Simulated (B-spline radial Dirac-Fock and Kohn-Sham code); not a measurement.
## Energy-loss ionisation edge M5 (3d5/2) of Mc

System: the Mc atom, [Rn] 5f14 6d10 7s2 7p3 (predicted ground configuration). These are calculated numbers from an atomic code on a B-spline grid; the model is the first Born approximation with generalised oscillator strengths from a Dirac-Hartree-Slater potential (longitudinal and transverse terms; continuum final states only, so no white lines or fine structure). The edge is taken at 6658.8 eV (orbital energy of the model).

Edge shape dσ/dE in barn per eV:

```csv
E − edge (eV),"60 kV, 20 mrad","100 kV, 50 mrad","120 kV, 5 mrad"
1,0.000859,0.00605,0.000118
3,0.00157,0.0111,0.000221
6,0.00457,0.0319,0.000665
10,0.0138,0.0962,0.00204
15,0.0215,0.150,0.00320
20,0.0220,0.153,0.00326
30,0.0215,0.151,0.00320
40,0.0216,0.151,0.00320
50,0.0216,0.151,0.00318
65,0.0216,0.152,0.00315
80,0.0213,0.150,0.00310
100,0.0209,0.147,0.00305
125,0.0204,0.144,0.00298
150,0.0199,0.141,0.00292
200,0.0192,0.137,0.00281
250,0.0184,0.132,0.00269
300,0.0177,0.128,0.00259
```

For the first setting the maximum lies 20 eV above the edge. The intensity 300 eV above the edge is 81 % of the maximum.
